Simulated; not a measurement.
Stepwise reaction of `C#C[SiH3]` with hydrogen fluoride, as a gas-phase model of exchange steps in deposition or etching. ΔE in kJ/mol; ΔG adds harmonic PBE0-D4 terms to CCSD(T)/CBS, at 1 bar.

Isolated molecules relaxed with PBE0-D4/def2-TZVP; ΔE leaves out vibrations. CCSD(T)/CBS adds triple-zeta CCSD(T) − MP2 to the extrapolated MP2 energy (def2 sets, frozen cores). This one scheme is used for every species. Functionals use def2-TZVPP. B3LYP here is the variant with VWN-RPA as its local correlation; programs differ in this.

```tsv
step	reaction	PBE-D4	B3LYP-D4	ωB97M-V	CCSD(T)/CBS	ΔG(400 K)
1	`C#C[SiH3]` + H–F → `C#C[SiH2]F` + H₂	-105.2	-114.8	-114.5	-111.9	-115.6
2	`C#C[SiH2]F` + H–F → `C#C[SiH](F)F` + H₂	-127.0	-135.1	-135.7	-132.6	-132.8
3	`C#C[SiH](F)F` + H–F → `C#C[Si](F)(F)F` + H₂	-127.7	-135.6	-136.9	-133.9	-130.5
```

By hand: ΔE of the 3 steps together at CCSD(T)/CBS.

(-111.9) + (-132.6) + (-133.9) = -378.4 kJ/mol, or -126.1 kJ/mol a step.

In ΔE step 3 is the lowest and step 1 the highest. All are downhill at CCSD(T)/CBS. ΔG lies between -132.8 and -115.6 kJ/mol a step. PBE-D4 differs from CCSD(T)/CBS by 5.6 to 6.7 kJ/mol a step. Isolated molecules leave out the surface, adducts and barriers. Largest T1 diagnostic: 0.013.

Wall times of runs on species here (2 to 7 atoms): PBE-D4/def2-TZVPP single point (6 runs), 0.1 to 2.9 s each; PBE0-D4/def2-TZVP vibrational analysis (6 runs), 0.15 s to 4.4 min each. They ran on 2 to 4 threads of Arm Neoverse V1 (where recorded). Some hosts were shared, and the program was a development build.
